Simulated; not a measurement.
All-electron atom: Sr4+ in [Ar] 3d10 4s2 4p4 (the NIST ground configuration). Calculated with a radial shooting solver on a logarithmic mesh with Libxc functionals: scalar-relativistic Kohn-Sham, PBE, spin-polarised, spherical densities, finite nucleus; open shells are filled with parallel spins first (spin-orbit coupling, left out, can overturn this in heavy ions); Fermi nuclear charge, rms radius 4.224 fm.

Normalised radial functions P(r) = r R(r), r in bohr:

```
   r/bohr * 3d up, o 3d down (the largest magnitude, 1.42, reaches the edge; | marks zero, & curves that meet)
 0.005477 &
 0.008106 &
    0.012 &
  0.01761 &
  0.02607 |&
  0.03858 | &
  0.05664 |   &
  0.08382 |        &
    0.124 |                  &
   0.1821 |                                 &
   0.2695 |                                                &
   0.3989 |                                                      &
   0.5856 |                                           &
   0.8667 |                       &
    1.283 |       &
    1.883 |&
    2.787 &
    4.124 &
```

3d up: eigenvalue -175.79 eV, 0 radial nodes, <r> = 0.497 bohr, 90 % of the charge inside 0.805 bohr. 3d down: eigenvalue -175.40 eV, 0 radial nodes, <r> = 0.496 bohr, 90 % of the charge inside 0.803 bohr.

Timing: the calculation behind this took 0.21 s (wall time) on one thread (processor not recorded).
